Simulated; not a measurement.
Pm+, 60 electrons, occupied as [Kr] 4d10 4f5 5s1.75 5p6 6s1.25 (fractional occupations, a model configuration). Method: Dirac Kohn-Sham, BLYP, spin-unpolarised, spherical densities, finite nucleus; open shells fill j = l - 1/2 first; Fermi nuclear charge, rms radius 4.962 fm; computed with a radial shooting solver on a logarithmic mesh with Libxc functionals.

Spin-orbit splittings of the eigenvalues, e(l+1/2) - e(l-1/2), with zeta = 2 splitting/(2l+1) and mean radii in bohr:

shell  occ.  splitting (eV)  zeta (eV)  <r> j=l-1/2  <r> j=l+1/2
2p        6           560.5      373.6      0.08244      0.08896
3p        6           112.7      75.12       0.2498       0.2624
3d       10           24.42      9.769       0.2339       0.2378
4p        6           24.61      16.40       0.6082       0.6369
4d       10           4.369      1.748       0.6829       0.6932
4f        5          0.4736     0.1353        1.032        1.050
5p        6           3.333      2.222        1.620        1.712

Cost: the run behind this took 0.21 s of wall time on one thread (processor not recorded).
